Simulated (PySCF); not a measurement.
Atoms are numbered as in `[CH3:1][P@@:2](=[O:3])([OH:4])[c:5]1[cH:6][cH:7][c:8]([Cl:9])[cH:10][cH:11]1`. Hydrogens are named by the atom that carries them.

PySCF 2.14 calculation with GFN2-xTB structure and shielding tensors at PBE0/pcSseg-1 (GIAO); no solvent model, single conformer, no relativistic terms, one averaged value for each set of equivalent atoms.

List the cross peaks expected in HSQC, COSY and HMBC spectra.

## Answers



HSQC (one-bond C–H):
```csv
δH,δC
7.97 (H(C6)/H(C11)),137.2 (C6/C11)
7.68 (H(C7)/H(C10)),134.4 (C7/C10)
1.50 (H(C1)),21.5 (C1)
```

COSY cross peaks (H two or three bonds apart, from the bond graph; peaks can be absent where the dihedral angle is near 90°):
```csv
δH,δH
7.97 (H(C6)/H(C11)),7.68 (H(C7)/H(C10))
```

HMBC (two and three bonds, from the bond graph):
```csv
δH,δC
7.97 (H(C6)/H(C11)),"150.1 (C8), 139.2 (C5), 137.2 (C6/C11), 134.4 (C7/C10)"
7.68 (H(C7)/H(C10)),"150.1 (C8), 139.2 (C5), 137.2 (C6/C11), 134.4 (C7/C10)"
1.50 (H(C1)),139.2 (C5)
```

δ = σ(ref) − σ, references computed at the same level: TMS for 1H (31.72 ppm), 13C (186.93 ppm).

Short H···H contacts in this conformer between protons four or more bonds apart (candidates for NOE cross peaks, intensity ∝ r⁻⁶): H(C1)···H(C11) 2.75 Å.

OH and NH positions are those of a molecule without intermolecular hydrogen bonds; in solution they move with solvent, concentration and temperature, and exchange usually removes their couplings. Carbons that carry Cl, above all several Cl atoms, come out too deshielded, partly because spin–orbit coupling is missing. Shifts are as computed. Against solution values, carbons near 30 ppm lie about +3 ppm off and those near 130 ppm about +5 ppm; carbons on Cl a further +6 ppm. Of 1211 compounds with measured shifts, 218 miss one by over three times the rms of a fit or turn the order of signals round; such compounds aren't used in these exercises.

Run time: the PBE0/pcSseg-1 NMR shielding run behind this (19 atoms in its input) took 2.5 min of wall time on one thread (processor not recorded).
